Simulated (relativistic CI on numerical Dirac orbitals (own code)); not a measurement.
# Electric-dipole lines of Md⁴³⁺

Computed by Dirac-Coulomb-Breit CI, separate exchange-only KLI orbitals for each configuration, model QED (radiative potential, 1s self-energy scaled to tabulated hydrogen-like ionisation energies), unscaled Slater integrals (own radial code, finite nucleus).

CI space (outside the closed core [Ar] 3d10): 4s2 4p6 4d10 4f12, 4s2 4p6 4d9 4f13, 4s2 4p6 4d10 4f11 5s, 4s2 4p6 4d8 4f14, 4s2 4p6 4d10 4f10 5s2, 4s2 4p6 4d10 4f11 5p, 4s2 4p5 4d10 4f13, 4s2 4p6 4d10 4f10 5s 5p, 4s2 4p6 4d10 4f11 5d, 4s2 4p6 4d9 4f12 5s, 4s2 4p6 4d10 4f10 5p2, 4s2 4p6 4d10 4f10 5s 5d, 4s2 4p6 4d9 4f11 5s2, 4s2 4p4 4d10 4f14, 4s 4p6 4d10 4f13, 4s2 4p6 4d8 4f13 5s, 4s2 4p6 4d10 4f11 5f, 4s2 4p6 4d9 4f12 5p, 4s2 4p5 4d9 4f14, 4s2 4p6 4d10 4f11 6s, 4s2 4p6 4d10 4f11 5g, 4s2 4p6 4d10 4f11 6p, 4s2 4p6 4d8 4f13 5d, 4s2 4p6 4d10 4f11 6d, 4s2 4p5 4d10 4f12 5s, 4p6 4d10 4f14, 4s 4p6 4d9 4f14, 4s2 4p6 4d10 4f11 7s, 4s2 4p4 4d10 4f13 5s, 4s 4p6 4d10 4f12 5s, 4s 4p5 4d10 4f14, 4s 4p5 4d10 4f13 5s, 4p6 4d10 4f13 5s, 4s 4p6 4d10 4f12 6s. Levels of other configurations are missing.

| λ vac (Å) | Lower | Upper | A (s⁻¹) | gf | Branching (%) |
| --- | --- | --- | --- | --- | --- |
| 25.247 | 4s2 4p6 4d10 4f12 3H_4 [11] | 4s2 4p6 4d9 4f13 3G°_3 [196] | 6.12e+12 | 4.10e+00 | 92.8 |
| 25.520 | 4s2 4p6 4d10 4f12 1I_6 [9] | 4s2 4p6 4d9 4f13 1H°_5 [194] | 5.97e+12 | 6.41e+00 | 91.1 |
| 25.578 | 4s2 4p6 4d10 4f12 1G_4 [6] | 4s2 4p6 4d9 4f13 3D°_3 [191] | 2.47e+12 | 1.69e+00 | 51.5 |
| 25.665 | 4s2 4p6 4d10 4f12 3H_5 [5] | 4s2 4p6 4d9 4f13 3G°_4 [190] | 3.53e+12 | 3.14e+00 | 70.2 |
| 28.407 | 4s2 4p6 4d10 4f12 3H_6 [1] | 4s2 4p6 4d9 4f13 3G°_5 [141] | 4.58e+12 | 6.10e+00 | 95.8 |
| 28.467 | 4s2 4p6 4d10 4f12 3F_4 [2] | 4s2 4p6 4d9 4f13 3D°_3 [142] | 3.13e+12 | 2.66e+00 | 83.2 |
| 28.958 | 4s2 4p6 4d10 4f12 1G_4 [6] | 4s2 4p6 4d9 4f13 3F°_3 [157] | 1.88e+12 | 1.65e+00 | 56.8 |
| 28.997 | 4s2 4p6 4d10 4f12 3H_5 [5] | 4s2 4p6 4d9 4f13 3G°_4 [152] | 1.91e+12 | 2.17e+00 | 65.9 |
| 29.445 | 4s2 4p6 4d10 4f12 1D_2 [3] | 4s2 4p6 4d9 4f13 1D°_2 [123] | 2.52e+12 | 1.64e+00 | 97.4 |
| 29.573 | 4s2 4p6 4d10 4f12 3F_4 [2] | 4s2 4p6 4d9 4f13 3F°_4 [111] | 1.84e+12 | 2.17e+00 | 96.0 |
| 29.582 | 4s2 4p6 4d10 4f12 3H_6 [1] | 4s2 4p6 4d9 4f13 3H°_6 [108] | 7.92e+11 | 1.35e+00 | 93.0 |
| 51.582 | 4s2 4p6 4d10 4f11 5s 5I°_8 [14] | 4s2 4p6 4d10 4f11 5p 5I_8 [200] | 7.20e+11 | 4.88e+00 | 62.2 |
| 51.617 | 4s2 4p6 4d10 4f11 5s 3F°_4 [24] | 4s2 4p6 4d10 4f11 5p 3G_5 [218] | 1.08e+12 | 4.74e+00 | 90.9 |
| 51.661 | 4s2 4p6 4d10 4f11 5s 3H°_6 [18] | 4s2 4p6 4d10 4f11 5p 3I_7 [208] | 1.08e+12 | 6.47e+00 | 90.1 |
| 51.745 | 4s2 4p6 4d10 4f11 5s 5I°_7 [26] | 4s2 4p6 4d10 4f11 5p 5I_7 [223] | 6.98e+11 | 4.21e+00 | 60.4 |
| 51.815 | 4s2 4p6 4d10 4f11 5s 1H°_5 [19] | 4s2 4p6 4d10 4f11 5p 3G_4 [209] | 9.28e+11 | 3.36e+00 | 83.3 |
| 51.828 | 4s2 4p6 4d10 4f11 5s 3F°_4 [17] | 4s2 4p6 4d10 4f11 5p 1F_3 [205] | 1.04e+12 | 2.94e+00 | 94.1 |
| 51.901 | 4s2 4p6 4d10 4f11 5s 3G°_5 [16] | 4s2 4p6 4d10 4f11 5p 3H_6 [203] | 8.99e+11 | 4.72e+00 | 78.5 |
| 51.903 | 4s2 4p6 4d10 4f11 5s 5G°_6 [30] | 4s2 4p6 4d10 4f11 5p 5H_7 [231] | 1.06e+12 | 6.45e+00 | 90.6 |
| 51.964 | 4s2 4p6 4d10 4f11 5s 5F°_5 [28] | 4s2 4p6 4d10 4f11 5p 5G_6 [227] | 8.53e+11 | 4.49e+00 | 74.4 |
| 51.978 | 4s2 4p6 4d10 4f11 5s 5I°_8 [14] | 4s2 4p6 4d10 4f11 5p 5K_9 [198] | 1.18e+12 | 9.05e+00 | 100.0 |
| 52.009 | 4s2 4p6 4d10 4f11 5s 5I°_7 [26] | 4s2 4p6 4d10 4f11 5p 5K_8 [219] | 1.17e+12 | 8.05e+00 | 99.2 |
| 52.061 | 4s2 4p6 4d10 4f11 5s 5I°_6 [27] | 4s2 4p6 4d10 4f11 5p 3H_5 [221] | 9.85e+11 | 4.40e+00 | 90.7 |
| 52.077 | 4s2 4p6 4d10 4f11 5s 3D°_3 [22] | 4s2 4p6 4d10 4f11 5p 3F_4 [215] | 9.87e+11 | 3.61e+00 | 87.9 |
| 52.089 | 4s2 4p6 4d10 4f11 5s 3I°_7 [15] | 4s2 4p6 4d10 4f11 5p 3I_7 [201] | 7.38e+11 | 4.50e+00 | 66.6 |
| 52.114 | 4s2 4p6 4d10 4f11 5s 3I°_7 [15] | 4s2 4p6 4d10 4f11 5p 5I_8 [200] | 4.35e+11 | 3.01e+00 | 37.6 |
| 52.162 | 4s2 4p6 4d10 4f11 5s 3I°_7 [15] | 4s2 4p6 4d10 4f11 5p 3H_6 [199] | 1.04e+12 | 5.52e+00 | 97.1 |
| 52.173 | 4s2 4p6 4d10 4f11 5s 3I°_7 [44] | 4s2 4p6 4d10 4f11 5p 3K_8 [254] | 9.33e+11 | 6.47e+00 | 80.3 |
| 52.174 | 4s2 4p6 4d10 4f11 5s 3K°_8 [35] | 4s2 4p6 4d10 4f11 5p 3L_9 [234] | 1.16e+12 | 8.99e+00 | 99.4 |
| 52.397 | 4s2 4p6 4d10 4f11 5s 3L°_9 [50] | 4s2 4p6 4d10 4f11 5p 3M_10 [256] | 1.16e+12 | 9.99e+00 | 100.0 |

Terms are leading LS components. Brackets give the number of a level in order of energy, since labels repeat. The list gives strong lines, with weight on those to low levels, without lines whose two gauges differ by over a factor of 2.5, among the lowest 400 of 9960 levels, so that lines to higher ones, which can be the strongest, are missing. Levels whose partners in the same complex of configurations lie outside the list can be far off, and so can their lines. Rates are taken at the computed energies, electric ones in the length gauge.

At this charge energies of transitions that change n are usually good to better than 1 %, and those within a shell (Δn = 0) to a few per cent.

From the table, what is the radiative lifetime of 4s2 4p6 4d10 4f11 5p 5I_8?

The listed rates from this level add up to about 1.15e+12 s⁻¹, 100 % of its decay; with all channels τ = 8.65e-13 s.

LS names give the leading component of a level, which can be under half, so a name can repeat, a term be missing and a line seem to break the LS rules.

The calculation behind this took 21 s (wall time) on one thread (processor not recorded).
